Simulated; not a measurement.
Species: Md+. Configuration: [Rn] 5f11.5 6d1 7s1.5 (fractional occupations, a model configuration). Calculated with a radial shooting solver on a logarithmic mesh with Libxc functionals: scalar-relativistic Kohn-Sham, PBE, spin-unpolarised, spherical densities, finite nucleus; Fermi nuclear charge, rms radius 5.89 fm (estimated from 0.836 A^(1/3) + 0.57 fm).

Unscreened Slater integrals over Kohn-Sham orbitals (cm^-1).

integral    value
F0(6d,6d)   76479
F2(6d,6d)   39322
F4(6d,6d)   25685
F0(6d,7s)   66714
G2(6d,7s)   27115
F0(6d,5f)   97745
F2(6d,5f)   27526
F4(6d,5f)   13713
G1(6d,5f)   13422
G3(6d,5f)   10267
G5(6d,5f)  7785.3
F0(6d,6p)   92517
F2(6d,6p)   41070
G1(6d,6p)   43263
G3(6d,6p)   26861
F0(7s,7s)   61245
F0(7s,5f)   77774
G3(7s,5f)  3895.1
F0(7s,6p)   74871
G1(7s,6p)  7998.5
F0(5f,5f)  194980
F2(5f,5f)   96722
F4(5f,5f)   63239
F6(5f,5f)   46482
F0(5f,6p)  148160
F2(5f,6p)   63121
G2(5f,6p)   38831
G4(5f,6p)   28962
F0(6p,6p)  129010
F2(6p,6p)   70407

Derived for the open shells (J is the average intra-shell exchange parameter used in DFT+U). 5f: F4/F2 = 0.654, F6/F2 = 0.481, J = (286 F2 + 195 F4 + 250 F6)/6435 = 8021 cm^-1. 6d: Racah B = F2/49 - 5 F4/441 = 511.3 cm^-1, C = 35 F4/441 = 2039 cm^-1, C/B = 3.99, F4/F2 = 0.653, J = (F2 + F4)/14 = 4643 cm^-1.

The calculation behind this took 0.15 s of wall time on one thread (processor not recorded).
